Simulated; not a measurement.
Species: the californium ion Cf+. Configuration: [Rn] 5f7 6d1 7p3 (not the ground configuration).

Calculated with a radial shooting solver on a logarithmic mesh with Libxc functionals: scalar-relativistic Kohn-Sham, PBE, spin-unpolarised, spherical densities, finite nucleus; Fermi nuclear charge, rms radius 5.84 fm (estimated from 0.836 A^(1/3) + 0.57 fm).

Energy parts (eV):
total: -895557.40
kinetic: 1082555.95
electron-nucleus: -2291234.06
Hartree: 327497.81
exchange-correlation: -14377.11

Orbitals (lengths in bohr, moments of r in powers of bohr; r(max) is where P^2 peaks):
orbital  occ.  eigenvalue (eV)    r(max)
1s          2        -135516.9  0.007212
2s          2        -25999.18   0.04370
2p          6        -21099.42   0.03806
3s          2        -6719.699    0.1242
3p          6        -5379.065    0.1286
3d         10        -4325.067    0.1055
4s          2        -1796.860    0.2757
4p          6        -1359.900    0.2978
4d         10        -958.5912    0.3003
4f         14        -547.7157    0.2576
5s          2        -433.3357    0.5634
5p          6        -293.8237    0.6290
5d         10        -157.2436    0.7016
5f          7         -31.5085    0.8493
6s          2         -81.6283     1.168
6p          6         -46.4612     1.391
6d          1         -15.5964     1.864
7p          3          -8.8462     3.564

The highest occupied level is 7p at -8.846 eV. The density falls to 0.001 e/bohr^3 at r = 5.46 bohr. The electron density at the nucleus is 1.149e+07 e/bohr^3 (large components only). Summed over all electrons, <r^2> = 101.1 bohr^2, which gives a Langevin (diamagnetic) susceptibility term of -80.1 x 10^-6 cm^3/mol.

Cost: the run behind this took 0.26 s of wall time on one thread (processor not recorded).
